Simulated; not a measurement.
# Correcting a cheap level on molecular compounds of Si

The atomisation enthalpy at 298 K in kJ/mol of 8 molecular compounds of Si: x at MP2/def2-TZVPP, y from tabulated heats of molecules and atoms (NIST-JANAF tables). Shapes, held fixed at every level: PBE0-D4/def2-TZVP. Computed values hold a harmonic thermal term (PBE0-D4/def2-TZVP) and the atoms' spin-orbit lowering. Programs: an electronic-structure code.

| molecule | x (kJ/mol) | y (kJ/mol) |
| --- | --- | --- |
| SiI4 (SMILES I[Si](I)(I)I) | 1037 | 987 |
| SiH2Br2 (dibromosilane) | 1292 | 1300 |
| SiH3Cl (chlorosilane) | 1331 | 1367 |
| SiBr4 (tetrabromosilane) | 1346 | 1313 |
| SiH2Cl2 (dichlorosilane (DCS)) | 1430 | ? |
| SiCl4 (silicon tetrachloride) | 1623 | 1598 |
| SiF4 (silicon tetrafluoride) | 2437 | 2382 |
| Si(CH3)F3 (methyltrifluorosilane) | 3354 | 3292 |

Q: Fit y = c + s·x to the known rows and predict y for SiH2Cl2.

A: 
1. Means of the 7 rows: x = 1774.29, y = 1748.4.
2. Σ(Δx)² = 4113695, Σ(Δx·Δy) = 4014267, so the slope is 4014267/4113695 = 0.97583.
3. Intercept: 1748.4 − (0.97583) × 1774.29 = 17.0. The largest residual of the fit is 51.
4. SiH2Cl2: 17.0 + 0.97583 × 1430 = 1412 kJ/mol.

The tabulated heats give 1449 kJ/mol, so the prediction is off by -37 kJ/mol, within the largest residual. Uncorrected, MP2/def2-TZVPP misses SiH2Cl2 by -19 kJ/mol, and the other rows by 38 on average. With references in doubt, neither the misses nor the line can be laid on the level alone. Left out in turn, the other rows are missed by 28 kJ/mol on average. The heats of SiI4 (SMILES I[Si](I)(I)I), SiH3Cl (chlorosilane), SiBr4 (tetrabromosilane), SiH2Cl2 (dichlorosilane (DCS)) come from older tables and can be uncertain by 10 kJ/mol or more. The molecules' own spin-orbit lowering is left out, so errors for iodides read a little too negative. The tabulated values of SiH2Br2, Si(CH3)F3 are in doubt (older tables, estimates, or at odds with other calculations) and kept here. For atoms past krypton def2 sets carry core potentials with scalar relativity. Relativity is left out for Br. Outer-core shells of Br, I are correlated, in sets that cover them unevenly.

Cost: 16 timed runs behind this (inputs of 5 to 8 atoms) took 2.6 to 97 s of wall time each (median 26 s), on 2 to 4 threads of various AMD EPYC and Arm Neoverse processors (where recorded), plus one NVIDIA H100 GPU for 4 of the runs. Some hosts and some GPUs were shared, and the program was a development build.
